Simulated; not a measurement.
The fermium ion Fm27+, 73 electrons, occupied as [Xe] 4f14 5d5. All-electron calculation, non-relativistic Kohn-Sham, exchange-only PBE, spin-polarised, spherical densities, point nucleus; open shells are filled with parallel spins first (spin-orbit coupling, left out, can overturn this in heavy ions); relativity is left out, which matters for an element this heavy. Program: a radial shooting solver on a logarithmic mesh with Libxc functionals.

Radial electron density D(r) = 4 pi r^2 rho(r):

r (bohr),D(r) (e/bohr),spin D(r)
0.000973,7.089,-0.0000710
0.001106,8.918,-0.0000893
0.001267,11.33,-0.000113
0.00144,14.14,-0.000142
0.00165,17.80,-0.000178
0.001875,21.98,-0.000220
0.002148,27.32,-0.000273
0.002442,33.29,-0.000333
0.002797,40.70,-0.000406
0.003179,48.73,-0.000486
0.003642,58.33,-0.000581
0.00414,68.27,-0.000678
0.004743,79.53,-0.000785
0.00539,90.42,-0.000884
0.006176,101.8,-0.000974
0.007019,111.6,-0.00102
0.008042,120.3,-0.001000
0.00914,126.3,-0.000835
0.01047,129.8,-0.000363
0.0119,130.3,0.000623
0.01363,128.2,0.00279
0.0155,125.0,0.00682
0.01775,122.1,0.0151
0.02018,122.0,0.0296
0.02312,126.5,0.0577
0.02628,136.1,0.104
0.0301,151.1,0.186
0.03421,167.0,0.310
0.0392,181.4,0.507
0.04455,188.4,0.768
0.05104,186.7,1.12
0.05801,178.3,1.50
0.06646,167.8,1.87
0.07554,163.2,2.07
0.08654,167.8,1.99
0.09836,178.3,1.58
0.1127,186.4,0.854
0.1281,182.0,0.193
0.1467,163.0,-0.0148
0.1668,140.6,0.603
0.1911,126.8,2.04
0.2172,129.1,3.46
0.2488,139.1,3.98
0.2828,139.9,3.00
0.324,121.4,1.04
0.3682,91.33,-0.0544
0.4218,61.46,1.22
0.4794,45.34,4.73
0.5493,39.25,9.01
0.6243,35.54,11.2
0.7153,27.64,10.2
0.8129,17.52,7.16
0.9314,8.253,3.70
1.059,3.092,1.51
1.213,0.7941,0.428
1.378,0.1588,0.0941
1.579,0.01938,0.0127
1.795,0.001775,0.00127

D(r) has 4 maxima, at r = 0.0114, 0.0464, 0.115, 0.267 bohr, and minima at 0.0191, 0.0761, 0.199 bohr, inside which lie 1.89, 11.42, 31.12 electrons.

The run behind this took 0.21 s on one thread (processor not recorded).
